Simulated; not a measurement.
A set of 12 reactions (substitution), with CCSD(T)/CBS values in kJ/mol:

```json
{"reaction": "`C=CB(N)CF` + `C#CO` → `C#COC=C` + `NBCF`", "ΔE": "54.7"}
{"reaction": "`CC(=O)O` + `[CH3][Ge]([NH2])([OH])[F]` → `C[O][Ge]([CH3])([NH2])[F]` + `O=CO`", "ΔE": "86.1"}
{"reaction": "`C[SiH](O)[SiH3]` + `OB(S)Cl` → `CSB(O)Cl` + `O[SiH2][SiH3]`", "ΔE": "54.0"}
{"reaction": "`C[O][Hf]([Cl])([N](C)C)[N](C)C` + `[SiH3]N[SiH2]Cl` → `CN([SiH3])[SiH2]Cl` + `C[N](C)[Hf]([OH])([Cl])[N](C)C`", "ΔE": "-9.5"}
{"reaction": "`N[CH](O)[GeH2][F]` + CH₃OH → `COC(N)O` + `[F][GeH3]`", "ΔE": "-2.2"}
{"reaction": "`C[O][Mg][SH]` + `[SH][SnH3]` → `C[S][SnH3]` + `[OH][Mg][SH]`", "ΔE": "-43.0"}
{"reaction": "`C=C=C[SeH]` + H–F → `C=C=CF` + H₂Se", "ΔE": "60.0"}
{"reaction": "`[NH2][GeH2][CH2]O` + H₂Se → `OC[SeH]` + `[NH2][GeH3]`", "ΔE": "25.5"}
{"reaction": "`[CH3][Ge]([CH3])([Cl])[SeH]` + `CN[SiH2]O` → `CN(C)[SiH2]O` + `[CH3][GeH]([Cl])[SeH]`", "ΔE": "72.1"}
{"reaction": "`CC1(Cl)C=C1` + `NB(O)F` → `COB(N)F` + `ClC1C=C1`", "ΔE": "63.1"}
{"reaction": "`C=C[SiH2][AlH2]` + `C[SiH2]N` → `C=CN[SiH2]C` + `[AlH2][SiH3]`", "ΔE": "33.2"}
{"reaction": "`O=COCO` + `BN` → `BNCO` + `O=CO`", "ΔE": "-0.4"}
```

Computed with an electronic-structure code on PBE0-D4/def2-TZVP structures; ΔE is electronic, products minus reactants. CCSD(T)/CBS is the MP2 limit (def2-TZVPP, def2-QZVPP) plus CCSD(T) − MP2 in def2-TZVPP, frozen cores. This one scheme is used for every species. DFT in def2-TZVPP. B3LYP here is the variant with VWN-RPA as its local correlation; programs differ in this. Elements past krypton have def2 core potentials. For Ge, Hf, Mg, Se, Sn outer-core shells are correlated without core-valence functions, which leaves a few kJ/mol of doubt a bond. Scalar relativity is left out up to krypton. Each species was taken in one conformer, which may not be the lowest.

Task: Give the mean, mean absolute and largest difference (level minus CCSD(T)/CBS, kJ/mol) for: r2SCAN-D4, PBE0-D4, B3LYP-D4, ωB97X-V, ωB97M-V, B2PLYP, PBE, r2SCAN, PBE0, HF/def2-TZVPP, MP2/def2-TZVPP, CCSD(T)/def2-TZVPP, MP2/def2-QZVPP, MP2/CBS(def2). (An estimate is asked.)

Result: Computed: 
```
             level  mean  mean absolute  largest
         r2SCAN-D4  -3.0            5.1    -13.1
           PBE0-D4  -2.8            3.6    -10.8
          B3LYP-D4  -4.1            6.1    -12.7
           ωB97X-V  -4.3            6.3    -16.8
           ωB97M-V  -2.5            4.0    -13.9
            B2PLYP  -2.8            5.3     -9.8
               PBE  -4.5            6.4    -15.6
            r2SCAN  -3.1            5.5    -14.3
              PBE0  -3.2            5.1    -12.0
     HF/def2-TZVPP  -5.2           11.6    -24.4
    MP2/def2-TZVPP   1.2            3.0     13.4
CCSD(T)/def2-TZVPP  -1.0            2.8     -6.8
    MP2/def2-QZVPP   1.7            3.6     15.4
     MP2/CBS(def2)   2.2            4.7     16.9
```

The largest T1 diagnostic in the set is 0.016, for `O=CO` (customary mark 0.02).

CCSD(T)/CBS is a level of theory with its own doubt, and the functionals carry their triple-zeta basis error, so these figures describe this set and don't rank the functionals.

Wall times of runs on species here (2 to 25 atoms): PBE0-D4/def2-TZVPP single point (46 runs), 0.15 to 19 s each on 2 to 4 threads, plus one NVIDIA H100 GPU for 4 of the runs; r2SCAN-D4/def2-TZVPP single point (46 runs), 0.5 to 27 s each on 2 to 4 threads, plus one NVIDIA H100 GPU for 4 of the runs; wB97X-V/def2-TZVPP single point (46 runs), 0.4 to 41 s each on 2 to 4 threads, plus one NVIDIA H100 GPU for 4 of the runs; MP2/def2-QZVPP single point (38 runs), 3.8 to 44 s each on 2 to 4 threads, plus one NVIDIA H100 GPU for 5 of the runs; PBE0-D4/def2-TZVP relaxation (46 runs), 0.76 s to 5.1 min each on 2 to 4 threads, plus one NVIDIA H100 GPU for 6 of the runs; PBE0-D4/def2-TZVP vibrational analysis (33 runs), 1.2 s to 4.2 min each on 2 to 4 threads. They ran on various AMD EPYC, Arm Neoverse and Intel Xeon processors (where recorded). Some hosts and some GPUs were shared, and the program was a development build.
